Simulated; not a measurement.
# Abstraction of H: C2H6Se + C2H2N → C2H5Se + C2H3N

Species: C2H6Se `CC[SeH]`, singlet; C2H2N `[CH2]C#N`, doublet; C2H5Se `CC[Se]`, doublet; C2H3N (acetonitrile) `CC#N`, singlet. A radical takes H: the energy is the difference in strength between the Se–H bond broken and the C–H bond made.

Shapes, held fixed at every level: PBE0-D4/def2-TZVP. Flexible molecules stand in one conformer, not always the lowest. Programs: an electronic-structure code. The zero-point and thermal change to 298 K, harmonic and unscaled (PBE0-D4/def2-TZVP), is +12.7 kJ/mol.

```json
{"level": "HF/def2-SVP", "kind": "Hartree–Fock", "ΔH(298 K) (kJ/mol)": "-64.8", "core time (sum over the molecules)": "–"}
{"level": "r2SCAN-D4/def2-TZVPP", "kind": "meta-GGA", "ΔH(298 K) (kJ/mol)": "-50.9", "core time (sum over the molecules)": "91 s"}
{"level": "B3LYP-D4/def2-TZVPP", "kind": "global hybrid", "ΔH(298 K) (kJ/mol)": "-63.0", "core time (sum over the molecules)": "60 s"}
{"level": "BHLYP-D4/def2-TZVPP", "kind": "global hybrid", "ΔH(298 K) (kJ/mol)": "-68.7", "core time (sum over the molecules)": "45 s"}
{"level": "PBE0-D4/def2-TZVPP", "kind": "global hybrid", "ΔH(298 K) (kJ/mol)": "-64.4", "core time (sum over the molecules)": "42 s"}
{"level": "wB97M-V/def2-TZVPP", "kind": "range-separated hybrid", "ΔH(298 K) (kJ/mol)": "-76.9", "core time (sum over the molecules)": "2.3 min"}
{"level": "wB97X-V/def2-TZVPP", "kind": "range-separated hybrid", "ΔH(298 K) (kJ/mol)": "-73.2", "core time (sum over the molecules)": "96 s"}
{"level": "B2PLYP/def2-TZVPP", "kind": "double hybrid", "ΔH(298 K) (kJ/mol)": "-72.8", "core time (sum over the molecules)": "53 s"}
```

B2PLYP/def2-TZVPP gives ΔH(298 K) = -72.8 kJ/mol; the levels span -76.9 to -50.9. The median of the levels is -66.8. No measured value is set beside it here. Spin contamination: C2H2N (⟨S²⟩ up to 0.93). Open shells run unrestricted unless RO is named. Relativity is left out for Se unless named. Correlated rows may include outer-core shells of Se, which these sets cover unevenly. Core time is wall time times threads, on shared x86 and Arm servers, and rough.

Cost: 36 timed runs behind this (inputs of 5 to 9 atoms) took 0.4 s to 2.3 min of wall time each (median 4.9 s), on 2 to 4 threads of Arm Neoverse V2 or Intel Xeon Platinum 8488C (where recorded). Of these: PBE0-D4/def2-TZVPP single point (4 runs), 0.55 to 8.5 s each; B3LYP-D4/def2-TZVPP single point (4 runs), 0.7 to 13 s each; wB97X-V/def2-TZVPP single point (4 runs), 1.1 to 19 s each; PBE0-D4/def2-TZVP vibrational analysis (4 runs), 12 s to 2.3 min each. The times give a sense of scale, and aren't a controlled comparison. Some hosts were shared, so the times are rough. The program was a development build.
